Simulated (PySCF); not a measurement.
**Er(CH3)3 at several levels of theory**

Computed with PySCF 2.14.0 (density fitting, no spin-orbit coupling) at the geometry relaxed with PBE0:

```xyz
13
Er(CH3)3 (singlet in the valence; each metal's 4f electrons, 11 of them, lie in its core potential, out of spins and levels)
Er    0.0000    0.0000    0.7825
C     2.2110   -0.0011    0.0055
H     2.3252    0.7101   -0.8360
H     2.9760    0.2909    0.7525
H     2.5164   -0.9929   -0.3807
C    -1.1045    1.9153    0.0055
H    -1.7776    1.6586   -0.8360
H    -1.7399    2.4318    0.7525
H    -0.3983    2.6757   -0.3807
C    -1.1064   -1.9142    0.0055
H    -0.5476   -2.3687   -0.8360
H    -1.2360   -2.7227    0.7525
H    -2.1180   -1.6828   -0.3807
```

```json
{"level": "PBE0", "basis": "Er lcecp-1-SVP with ECP57, C def2-SVP, H def2-SVP", "state": "singlet", "HOMO (eV)": "-6.24", "gap (eV)": "4.57", "charge on Er1 (e)": "1.08", "population of f-type functions on Er1 (polarisation alone where 4f lies in the core)": "0.02", "dipole about the centre of mass (D)": "4.00", "largest force component (eV/Å)": "0.01"}
{"level": "PBE0", "basis": "Er lcecp-1-TZVP with ECP57, C def2-TZVP, H def2-TZVP", "state": "singlet", "HOMO (eV)": "-6.33", "gap (eV)": "4.59", "charge on Er1 (e)": "1.51", "population of f-type functions on Er1 (polarisation alone where 4f lies in the core)": "0.03", "dipole about the centre of mass (D)": "4.19", "largest force component (eV/Å)": "0.29"}
```

In the lcecp rows the 4f levels are missing from HOMO and gap, and the state counts the valence alone.

Charges are Mulliken's, which hang on the basis. The relaxation used the grid (50, 194), these runs (75, 302) or, all-electron (x2c bases, spin-free X2C Hamiltonian), (99, 590).

Problem. A further run in the first row's basis gives HOMO (eV) -7.59, gap (eV) 6.53, charge on Er1 (e) 1.04, population of f-type functions on Er1 (polarisation alone where 4f lies in the core) 0.03, dipole about the centre of mass (D) 4.14, largest force component (eV/Å) 0.09. Which level was it?
A. M06-L
B. CAM-B3LYP

Solution. B. The others give HOMO -5.15 eV (M06-L).

In the first row's basis the gap widens with exact exchange: 3.8 eV for M06-L (none); 4.6 eV for PBE0 (a fixed share); 6.5 eV for CAM-B3LYP (rising or full at long range).

An lcecp potential fixes the number of 4f electrons, so in runs with it no electron can move into or out of that shell.

Timing: 4 timed runs behind this (inputs of 13 atoms) took 13 to 37 s of wall time each, on 2 threads of Arm Neoverse V1. The hosts were shared, so the times are rough.
